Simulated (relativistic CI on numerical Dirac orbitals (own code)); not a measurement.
# Electric-dipole lines of Sg³⁶⁺

These numbers are calculated, not measured: Dirac-Coulomb-Breit CI, orbitals from a KLI potential per configuration, QED by a radiative potential, unscaled Slater integrals (own radial code, finite nucleus).

Configurations in the expansion (outside the closed core [Kr] 4d10 4f14): 5s²5p⁶5d², 5s²5p⁶5d5f, 5s²5p⁵5d³, 5s²5p⁶5d5g, 5s²5p⁶5d6s, 5s²5p⁵5d²5f, 5s5p⁶5d³, 5s²5p⁶5f6s, 5s²5p⁶5d6p, 5s²5p⁵5d²5g, 5s5p⁶5d²5f, 5s²5p⁶5f², 5s²5p⁵5f³, 5s²5p⁶6s², 5s²5p⁵5f6s². Double excitations out of closed p, d and f shells are left out; levels of such configurations are missing from the list, as are those of other unlisted configurations, and high levels can miss mixing partners. These lack a partner that the ground configuration has and come out too high: 5s²5p⁵5d²5g, 5s5p⁶5d²5f.

```csv
λ vac (Å),Lower,Upper,A (s⁻¹),E lower (eV),E upper (eV)
36.180,5s²5p⁶5d² ³F2 [1],5s²5p⁵5d³ ³D°1 [109],7.25e+12,0.000,342.685
36.246,5s²5p⁶5d² ³F3 [3],5s²5p⁵5d³ ¹G°4 [146],1.94e+12,27.929,369.995
36.530,5s²5p⁶5d² ³P2 [4],5s²5p⁵5d³ ³S°1 [148],6.29e+12,30.935,370.337
36.622,5s²5p⁶5d² ³F3 [3],5s²5p⁵5d³ ³F°3 [133],2.54e+12,27.929,366.481
36.666,5s²5p⁶5d² ¹G4 [6],5s²5p⁵5d³ ¹F°3 [147],5.05e+12,32.177,370.317
36.701,5s²5p⁶5d² ¹G4 [6],5s²5p⁵5d³ ¹G°4 [146],6.95e+12,32.177,369.995
36.727,5s²5p⁶5d² ³P1 [5],5s²5p⁵5d³ ³D°2 [144],4.78e+12,32.011,369.595
36.886,5s²5p⁶5d² ³F3 [3],5s²5p⁵5d³ ³D°2 [129],4.78e+12,27.929,364.059
37.646,5s²5p⁶5d² ³F2 [1],5s²5p⁵5d³ ³F°2 [108],5.56e+12,0.000,329.345
38.602,5s²5p⁶5d² ¹G4 [6],5s²5p⁵5d³ ³I°5 [119],1.78e+12,32.177,353.361
52.575,5s²5p⁶5d² ³F2 [1],5s²5p⁶5d5f ³D°3 [80],1.58e+12,0.000,235.822
52.802,5s²5p⁶5d² ³F2 [1],5s²5p⁵5d³ ³D°3 [78],9.47e+11,0.000,234.809
53.391,5s²5p⁶5d² ³F2 [1],5s²5p⁶5d5f ³G°3 [75],2.27e+12,0.000,232.218
54.181,5s²5p⁶5d² ³P0 [2],5s²5p⁶5d5f ³D°1 [79],2.52e+12,6.892,235.726
54.289,5s²5p⁶5d² ³F3 [3],5s²5p⁶5d5f ³G°4 [90],2.53e+12,27.929,256.307
54.509,5s²5p⁶5d² ³F3 [3],5s²5p⁵5d³ ³D°3 [89],9.80e+11,27.929,255.385
54.674,5s²5p⁶5d² ¹G4 [6],5s²5p⁶5d5f ³G°5 [93],3.09e+12,32.177,258.947
54.708,5s²5p⁶5d² ³P2 [4],5s²5p⁶5d5f ³D°2 [92],1.97e+12,30.935,257.562
54.946,5s²5p⁵5d³ ³F°3 [13],5s²5p⁵5d²5f ³G4 [162],1.97e+12,150.556,376.205
55.239,5s²5p⁶5d² ³P2 [4],5s²5p⁵5d³ ³D°3 [89],1.46e+12,30.935,255.385
55.318,5s²5p⁶5d² ¹G4 [6],5s²5p⁶5d5f ³G°4 [90],1.06e+12,32.177,256.307
56.389,5s²5p⁶5d² ³F2 [1],5s²5p⁶5d5f ¹D°2 [62],1.48e+12,0.000,219.871
59.449,5s²5p⁶5d² ³F4 [7],5s²5p⁶5d5f ¹H°5 [99],2.04e+12,58.330,266.886
60.095,5s²5p⁶5d² ¹D2 [8],5s²5p⁶5d5f ¹F°3 [100],2.26e+12,60.726,267.042
60.554,5s²5p⁶5d² ¹D2 [8],5s²5p⁶5d5f ³P°2 [98],1.87e+12,60.726,265.476
60.726,5s²5p⁶5d² ³F4 [7],5s²5p⁶5d5f ³F°4 [96],2.23e+12,58.330,262.500
61.094,5s²5p⁶5d² ³F3 [3],5s²5p⁶5d5f ³G°4 [73],6.30e+11,27.929,230.870
61.724,5s²5p⁶5d² ³F4 [7],5s²5p⁵5d³ ³D°3 [94],1.29e+12,58.330,259.197
62.260,5s²5p⁶5d² ³F3 [3],5s²5p⁵5d³ ³D°2 [69],1.03e+12,27.929,227.070
62.400,5s²5p⁶5d² ¹G4 [6],5s²5p⁶5d5f ³G°4 [73],1.06e+12,32.177,230.870
```

Terms are leading LS components. Brackets give the number of a level in order of energy, since labels repeat. The list gives strong lines, with weight on those to low levels, without lines whose two gauges differ by over a factor of 2.5, among the lowest 200 of 1637 levels, so that lines to higher ones, which can be the strongest, are missing. Levels whose partners in the same complex of configurations lie outside the list can be far off, and so can their lines. Rates are taken at the computed energies, electric ones in the length gauge.

At this charge energies of transitions that change n are usually good to better than 1 %, and those within a shell (Δn = 0) to a few per cent. Terms inside the open d or f shell come out 10 to 20 % too wide with unscaled integrals.

LS names give the leading component of a level, which can be under half, so a name can repeat, a term be missing and a line seem to break the LS rules.

Time and hardware: the calculation behind this took 2.8 s (wall time) on one thread of Arm Neoverse N1. The host was shared with other jobs, which can slow a run.
